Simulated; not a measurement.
Two isomers of C3H9NSi: A = `C=CCN[SiH3]`, B = `C/C=C/[SiH2]N`.

Gas-phase electronic energies from the program, PBE0-D4/def2-TZVP geometries. CCSD(T)/CBS adds triple-zeta CCSD(T) − MP2 to the extrapolated MP2 energy (def2 sets, frozen cores). DFT in def2-TZVPP. B3LYP here is the variant with VWN-RPA as its local correlation; programs differ in this. One conformer a species, not always the lowest.

Q: Which isomer does CCSD(T)/CBS put lower? Give the gap. (Best estimate.)

A: the program gave: B, by 85.2 kJ/mol.

Q: Give E(B) − E(A) in kJ/mol with LDA (SPW92), HF/def2-TZVPP, B2PLYP, CCSD(T)/def2-SVP, B3LYP, CCSD(T)/def2-TZVPP, PBE0-D4. (Estimate.)

A: the program gave: LDA (SPW92) -80.6, HF/def2-TZVPP -79.3, B2PLYP -84.5, CCSD(T)/def2-SVP -63.1, B3LYP -83.1, CCSD(T)/def2-TZVPP -82.1, PBE0-D4 -84.6. None reverses the order clearly.

Q: Does the order hold for the free energy at 298.15 K (harmonic terms from PBE0-D4)? (Estimate.)

A: Computed: Yes: G(B) − G(A) = -81.6 kJ/mol, for one conformer each. Modes under 60 cm⁻¹, often nearly free rotors, make the harmonic entropy too high.

Largest T1 diagnostic: 0.011.

Leaving LDA and LC-ωPBE aside and taking each functional with its dispersion term where it has one, the values, not all of them listed here, spread over 9.3 kJ/mol, from B97M-V to BLYP-D4. LDA lies +3.8 kJ/mol from PBE without D4. At CCSD(T), def2-SVP lies +22.1 kJ/mol from the extrapolated value and def2-TZVPP +3.0 kJ/mol.

Wall times of runs on species here (14 atoms): BLYP-D4/def2-TZVPP single point (2 runs), 2.6 to 2.9 s each; PBE0-D4/def2-TZVPP single point (2 runs), 3.8 to 4.2 s each; PBE0-D4/def2-TZVP relaxation (2 runs), 37 to 67 s each; CCSD(T)/def2-TZVPP single point (2 runs), 5 to 5.4 min each. They ran on 4 threads of Arm Neoverse V1 (where recorded). Some hosts were shared with other jobs. The program was a development build.
